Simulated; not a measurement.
Mulliken charges of `IC1CO1` from r2SCAN/def2-TZVPP (PBE0-D4/def2-TZVP geometry).

| atom | x (Å) | y (Å) | z (Å) | charge (e) |
| --- | --- | --- | --- | --- |
| I1 | -2.407 | -0.141 | 0.116 | -0.080 |
| C2 | -0.387 | 0.058 | -0.513 | 0.125 |
| C3 | 0.694 | 0.026 | 0.457 | 0.035 |
| O4 | 0.427 | -1.058 | -0.436 | -0.300 |
| H5 | -0.337 | 0.642 | -1.426 | 0.083 |
| H6 | 0.457 | -0.166 | 1.498 | 0.076 |
| H7 | 1.614 | 0.570 | 0.258 | 0.061 |

Q: By hand: the dipole of these point charges (1 e Å = 4.8032 D).

A: Σ q r = (0.146, 0.412, 0.085) e Å, of length 0.445 e Å = 2.14 D.

Q: How does the dipole of the full density compare? (An estimate is asked.)

A: Computed: (0.287, 0.317, 0.057) e Å, 2.07 D; the point charges give 1.03 times that, at 23° from its direction.

Point charges leave out the atoms' own dipoles, such as those of lone pairs, and Mulliken's split depends on the basis, so the two needn't agree.

Wall-clock times of runs on this molecule (7 atoms): PBE0-D4/def2-TZVPP single point, 3.4 s; PBE0-D4/def2-TZVP relaxation, 31 s; PBE0-D4/def2-TZVP vibrational analysis, 2 min. They ran on 2 threads of Arm Neoverse V1. The hosts were shared with other jobs. The program was a development build.
